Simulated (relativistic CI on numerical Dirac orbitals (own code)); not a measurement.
Md XIII: computed level list

Method of calculation: Dirac-Coulomb-Breit CI, KLI orbitals optimised for each configuration, model QED (radiative potential, 1s self-energy scaled to tabulated hydrogen-like ionisation energies), unscaled Slater integrals (own radial code, finite nucleus).

Configurations in the expansion (outside the closed core [Xe] 4f14 5d10 6s2): 5f7 6p2, 5f8 7s. The list is cut by size and lacks configurations that can hold low levels.

| No. | Configuration | Term | J | E (cm⁻¹) | % | Landé g | Lifetime (s) |
| --- | --- | --- | --- | --- | --- | --- | --- |
| 1 | 5f7 6p2 | 10P° | 7/2 | 0.0 | 25 | 1.890 |  |
| 2 | 5f7 6p2 | 4H° | 7/2 | 25926.8 | 11 | 1.190 | 3.24e-03 |
| 3 | 5f7 6p2 | 6D° | 5/2 | 37153.1 | 17 | 1.545 | 1.61e-03 |
| 4 | 5f7 6p2 | 6I° | 7/2 | 39746.3 | 22 | 1.005 | 2.97e-03 |
| 5 | 5f7 6p2 | 6I° | 9/2 | 40390.2 | 17 | 1.088 | 6.59e-03 |
| 6 | 5f7 6p2 | 6P° | 3/2 | 43963.5 | 26 | 2.062 | 6.55e-02 |
| 7 | 5f7 6p2 | 6I° | 17/2 | 45457.1 | 27 | 1.204 |  |
| 8 | 5f7 6p2 | 6I° | 11/2 | 47118.3 | 20 | 1.083 | 6.64e-02 |
| 9 | 5f7 6p2 | 6I° | 13/2 | 49561.2 | 18 | 1.143 | 1.14e+00 |
| 10 | 5f7 6p2 | 6I° | 9/2 | 50254.7 | 12 | 1.218 | 6.20e-03 |
| 11 | 5f7 6p2 | 6I° | 15/2 | 51134.0 | 23 | 1.201 | 1.44e-01 |
| 12 | 5f7 6p2 | 4D° | 7/2 | 53987.6 | 14 | 1.373 | 2.21e-03 |
| 13 | 5f7 6p2 | 4G° | 5/2 | 56887.5 | 14 | 0.999 | 2.18e-03 |
| 14 | 5f7 6p2 | 6G° | 11/2 | 59848.7 | 15 | 1.270 | 2.34e-02 |
| 15 | 5f7 6p2 | 6I° | 7/2 | 60229.3 | 12 | 1.066 | 1.65e-03 |
| 16 | 5f7 6p2 | 4F° | 9/2 | 61745.0 | 13 | 1.256 | 6.50e-03 |
| 17 | 5f7 6p2 | 6D° | 5/2 | 62048.8 | 14 | 1.533 | 1.69e-03 |
| 18 | 5f7 6p2 | 6D° | 1/2 | 62691.7 | 44 | 3.087 | 3.54e-03 |
| 19 | 5f7 6p2 | 6G° | 3/2 | 63323.1 | 26 | 0.578 | 4.53e-03 |
| 20 | 5f7 6p2 | 6D° | 3/2 | 63958.8 | 20 | 1.844 | 3.36e-03 |
| 21 | 5f7 6p2 | 4N° | 17/2 | 64256.2 | 21 | 1.019 | 4.78e-03 |
| 22 | 5f7 6p2 | 4H° | 13/2 | 66087.8 | 14 | 1.157 | 1.59e-02 |
| 23 | 5f7 6p2 | 4G° | 11/2 | 66771.0 | 15 | 1.137 | 4.90e-03 |
| 24 | 5f7 6p2 | 6G° | 13/2 | 67993.0 | 16 | 1.204 | 7.83e-03 |
| 25 | 5f7 6p2 | 4G° | 7/2 | 69570.2 | 14 | 1.072 | 5.43e-03 |
| 26 | 5f7 6p2 | 6F° | 1/2 | 70399.6 | 39 | -0.284 | 9.78e-03 |
| 27 | 5f7 6p2 | 4G° | 9/2 | 71424.3 | 10 | 1.167 | 2.68e-03 |
| 28 | 5f7 6p2 | 6G° | 7/2 | 73380.1 | 12 | 1.185 | 1.40e-03 |
| 29 | 5f7 6p2 | 4I° | 15/2 | 73909.5 | 17 | 1.146 | 6.05e-03 |
| 30 | 5f7 6p2 | 4N° | 19/2 | 74932.2 | 18 | 1.041 | 8.82e-03 |
| 31 | 5f7 6p2 | 4G° | 9/2 | 75333.5 | 13 | 1.064 | 1.20e-02 |
| 32 | 5f7 6p2 | 4L° | 13/2 | 75464.1 | 19 | 1.035 | 3.69e-03 |
| 33 | 5f7 6p2 | 6H° | 5/2 | 75890.8 | 18 | 0.750 | 3.54e-03 |
| 34 | 5f7 6p2 | 4N° | 23/2 | 77025.0 | 29 | 1.077 |  |
| 35 | 5f7 6p2 | 4K° | 11/2 | 77747.1 | 20 | 1.031 | 2.46e-03 |
| 36 | 5f7 6p2 | 6F° | 5/2 | 78501.4 | 15 | 1.093 | 5.53e-03 |
| 37 | 5f7 6p2 | 4L° | 15/2 | 78691.1 | 19 | 1.037 | 2.71e-03 |
| 38 | 5f7 6p2 | 4H° | 7/2 | 79507.3 | 19 | 1.087 | 1.10e-03 |
| 39 | 5f7 6p2 | 6F° | 3/2 | 80132.1 | 20 | 0.840 | 4.02e-03 |
| 40 | 5f7 6p2 | 4H° | 11/2 | 80333.2 | 14 | 1.132 | 3.28e-03 |
| 41 | 5f7 6p2 | 4N° | 21/2 | 80448.5 | 22 | 1.057 | 2.40e-01 |
| 42 | 5f7 6p2 | 4H° | 9/2 | 81141.7 | 15 | 1.040 | 2.24e-03 |
| 43 | 5f7 6p2 | 4P° | 3/2 | 81992.0 | 13 | 1.432 | 1.55e-03 |
| 44 | 5f7 6p2 | 4F° | 5/2 | 82607.7 | 13 | 0.993 | 1.79e-03 |
| 45 | 5f7 6p2 | 6H° | 7/2 | 84160.2 | 15 | 1.026 | 1.86e-03 |
| 46 | 5f7 6p2 | 6F° | 9/2 | 84424.3 | 11 | 1.205 | 1.70e-03 |
| 47 | 5f7 6p2 | 4N° | 17/2 | 84753.0 | 15 | 1.033 | 2.98e-03 |
| 48 | 5f7 6p2 | 4K° | 11/2 | 84959.1 | 15 | 1.049 | 3.77e-03 |
| 49 | 5f7 6p2 | 6G° | 7/2 | 85846.2 | 13 | 1.038 | 3.33e-03 |
| 50 | 5f7 6p2 | 6H° | 15/2 | 86054.1 | 13 | 1.098 | 4.61e-03 |
| 51 | 5f7 6p2 | 4H° | 11/2 | 87479.5 | 14 | 1.127 | 2.72e-03 |
| 52 | 5f7 6p2 | 4H° | 13/2 | 87758.1 | 15 | 1.082 | 6.68e-03 |
| 53 | 5f7 6p2 | 4I° | 15/2 | 87929.2 | 19 | 1.101 | 4.59e-03 |
| 54 | 5f7 6p2 | 4D° | 3/2 | 88064.4 | 21 | 1.040 | 1.57e-03 |
| 55 | 5f7 6p2 | 4I° | 9/2 | 88368.3 | 18 | 1.011 | 3.74e-03 |
| 56 | 5f7 6p2 | 4D° | 1/2 | 89571.3 | 44 | 0.022 | 1.00e-02 |
| 57 | 5f7 6p2 | 4L° | 19/2 | 89574.4 | 23 | 1.078 | 1.75e-02 |
| 58 | 5f7 6p2 | 4G° | 5/2 | 89700.8 | 14 | 1.120 | 9.38e-04 |
| 59 | 5f7 6p2 | 4I° | 13/2 | 89997.4 | 21 | 1.086 | 7.22e-03 |
| 60 | 5f7 6p2 | 4H° | 9/2 | 90196.0 | 15 | 1.037 | 4.46e-03 |
| 61 | 5f7 6p2 | 4H° | 11/2 | 90306.8 | 13 | 1.160 | 2.02e-03 |
| 62 | 5f7 6p2 | 4L° | 13/2 | 90336.9 | 16 | 1.020 | 3.72e-03 |
| 63 | 5f7 6p2 | 4L° | 17/2 | 90591.8 | 16 | 1.051 | 3.97e-03 |
| 64 | 5f7 6p2 | 4G° | 7/2 | 90701.2 | 15 | 1.068 | 1.35e-03 |
| 65 | 5f7 6p2 | 4G° | 5/2 | 92415.1 | 31 | 0.741 | 4.19e-03 |
| 66 | 5f7 6p2 | 4K° | 11/2 | 93770.5 | 16 | 1.045 | 2.65e-03 |
| 67 | 5f7 6p2 | 4G° | 7/2 | 94822.8 | 18 | 1.002 | 2.61e-03 |
| 68 | 5f7 6p2 | 4L° | 19/2 | 94887.3 | 17 | 1.061 | 7.30e-03 |
| 69 | 5f7 6p2 | 4H° | 13/2 | 95101.2 | 17 | 1.167 | 1.74e-03 |
| 70 | 5f7 6p2 | 4L° | 17/2 | 95316.5 | 18 | 1.072 | 3.05e-03 |

Energies count from the lowest computed level; ° marks odd parity; lifetimes are radiative, by E1, M1, E2, M2 decay to levels of this space only; some are left blank where a channel outside the calculation adds to the decay or the decay crosses a small, uncertain gap.

The mean weight of the leading LS term, summed over parents, in these 70 levels is 18 %, and that of the leading jj configuration (from the same eigenvectors) 59 %, so jj coupling describes them better and the LS labels are nominal.

At this charge energies of transitions that change n are usually good to better than 1 %, and those within a shell (Δn = 0) to a few per cent. Terms inside the open d or f shell come out 10 to 20 % too wide with unscaled integrals. Levels and lines within the n = 5 or 6 shells can be off by up to 10 % or somewhat more, and those that change n by about 2 %, since core polarisation is missing.

LS names give the leading component of a level, which can be under half, so a name can repeat, a term be missing and a line seem to break the LS rules.

Timing: the calculation behind this took 20 s of wall time on one thread (processor not recorded).
